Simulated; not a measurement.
The input for the C2H3S radical (a doublet, ring CH–CH2–S), with one C–H bond of the CH2 group stretched to 1.8 times its length:
Input:
```yaml
crystal:
  periodic: [false, false, false]
  atoms:
    - {symbol: C, position_ang: [0.05294100, -0.72357840, -0.77568242]}
    - {symbol: S, position_ang: [-0.04899591, -0.07457410, 0.80861060]}
    - {symbol: C, position_ang: [-0.03531601, 0.72953333, -0.83481913]}
    - {symbol: H, position_ang: [0.83595114, -1.37166937, -1.11628781]}
    - {symbol: H, position_ang: [1.51723043, 1.84930946, -1.24021842]}
    - {symbol: H, position_ang: [-0.98497645, 1.17749431, -1.09843144]}
basis:
  gaussian:
    orbitals: 6-31G
correlation: {method: sc_nevpt2, electrons: all, active_space: {window: {electrons: 3, orbitals: 3}}}
magnetization: {spin_polarized: false, initial_magnetization: 1}
```

Give the total energy at the level SC-NEVPT2/6-31G, CASSCF(3,3).

-474.935539 Ha

Give the number of basis functions at the level SC-NEVPT2/6-31G, CASSCF(3,3).

37
